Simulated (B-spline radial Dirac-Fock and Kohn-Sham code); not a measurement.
Electron momentum distribution of Es: Compton profiles

System: the Es atom in the configuration [Rn] 5f11 6d2 (an excited configuration).

Model: the impulse approximation on Dirac-Fock densities. Program: a radial B-spline solver. pz is in atomic units of momentum; subshell profiles are per electron, for a selection of subshells; open shells are spread over both j values by their weights.

| pz | J total | J 4s1/2 | J 4f7/2 | J 5f7/2 | J 6d5/2 |
| --- | --- | --- | --- | --- | --- |
| 0 | 11.61 | 0.102 | 0.0418 | 0.156 | 0.845 |
| 0.2 | 11.51 | 0.101 | 0.0418 | 0.156 | 0.823 |
| 0.3 | 11.26 | 0.101 | 0.0418 | 0.156 | 0.732 |
| 0.4 | 10.85 | 0.101 | 0.0418 | 0.156 | 0.585 |
| 0.5 | 10.39 | 0.100 | 0.0418 | 0.156 | 0.436 |
| 0.6 | 9.936 | 0.0996 | 0.0418 | 0.156 | 0.314 |
| 0.8 | 9.087 | 0.0981 | 0.0418 | 0.155 | 0.160 |
| 1 | 8.319 | 0.0961 | 0.0418 | 0.153 | 0.0822 |
| 1.2 | 7.646 | 0.0937 | 0.0418 | 0.149 | 0.0430 |
| 1.4 | 7.083 | 0.0910 | 0.0418 | 0.143 | 0.0227 |
| 1.6 | 6.626 | 0.0880 | 0.0418 | 0.136 | 0.0120 |
| 1.8 | 6.249 | 0.0846 | 0.0418 | 0.128 | 0.00650 |
| 2 | 5.927 | 0.0811 | 0.0418 | 0.119 | 0.00370 |
| 2.5 | 5.214 | 0.0715 | 0.0418 | 0.0948 | 0.00168 |
| 3 | 4.526 | 0.0614 | 0.0417 | 0.0718 | 0.00156 |
| 4 | 3.323 | 0.0423 | 0.0415 | 0.0365 | 0.00120 |
| 5 | 2.556 | 0.0273 | 0.0407 | 0.0164 | 0.000572 |
| 7 | 1.840 | 0.0130 | 0.0365 | 0.00307 | 0.000122 |
| 10 | 1.199 | 0.0110 | 0.0252 | 0.00162 | 9.52e-05 |
| 15 | 0.6055 | 0.00543 | 0.00921 | 0.000975 | 1.77e-05 |
| 20 | 0.3492 | 0.00148 | 0.00282 | 0.000339 | 8.33e-06 |
| 30 | 0.1431 | 0.000987 | 0.000265 | 3.38e-05 | 5.10e-06 |
| 40 | 0.07001 | 0.000395 | 3.13e-05 | 4.01e-06 | 1.60e-06 |
| 60 | 0.02338 | 4.02e-05 | < 1e-6 | < 1e-6 | < 1e-6 |
| 100 | 0.005791 | 2.68e-05 | < 1e-6 | < 1e-6 | < 1e-6 |

J(0) = 11.61. The 6p3/2 subshell gives the largest part, 14 %.

Mean momentum ⟨p⟩ by subshell (a.u.): 1s1/2 129, 2s1/2 45.8, 2p1/2 59.0, 2p3/2 45.1, 3s1/2 22.4, 3p1/2 26.6, 3p3/2 22.4, 3d3/2 26.9, 3d5/2 25.7, 4s1/2 12.0, 4p1/2 13.6, 4p3/2 11.9, 4d3/2 13.4, 4d5/2 12.9, 4f5/2 14.3, 4f7/2 14.0, 5s1/2 6.18, 5p1/2 6.67, 5p3/2 5.85, 5d3/2 6.00, 5d5/2 5.77, 5f5/2 4.65, 5f7/2 4.48, 6s1/2 2.55, 6p1/2 2.58, 6p3/2 2.06, 6d3/2 0.909, 6d5/2 0.851.

Values without a named source are computed, but for edge energies of neutral atoms, which are taken from tables.
